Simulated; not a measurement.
Q: All-electron atom: Fm LXXXVI in [Ne] 3s2 3p3 (the NIST ground configuration). Method: non-relativistic Kohn-Sham, LDA (Slater exchange, Perdew-Zunger correlation), spin-polarised, spherical densities, point nucleus; open shells are filled with parallel spins first (spin-orbit coupling, left out, can overturn this in heavy ions); relativity is left out, which matters for an element this heavy; computed with a radial shooting solver on a logarithmic mesh with Libxc functionals. Some entries of the table are withheld. Estimate them.

orbital  occ.  eigenvalue (hartree)  <1/r> (bohr^-1)  <r^2> (bohr^2)
1s up       1             -4687.433            99.42       0.0003050
1s down     1             -4686.835            99.42       0.0003050
2s up       1                   (1)              (2)        0.004544
2s down     1                   (3)              (4)        0.004540
2p up       3             -1041.204            23.94        0.003320
2p down     3             -1040.563            23.94        0.003318
3s up       1             -445.8194            10.25         0.02384
3s down     1             -444.2132            10.23         0.02389
3p up       3             -438.5073              (5)         0.02128
3p down     0             -436.8445              (6)         0.02132

A: 
(1) 2s up eigenvalue (hartree): -1060.263
(2) 2s up <1/r> (bohr^-1): 23.94
(3) 2s down eigenvalue (hartree): -1059.709
(4) 2s down <1/r> (bohr^-1): 23.95
(5) 3p up <1/r> (bohr^-1): 10.21
(6) 3p down <1/r> (bohr^-1): 10.20

Timing: the run behind this took 0.08 s (wall time) on one thread (processor not recorded).
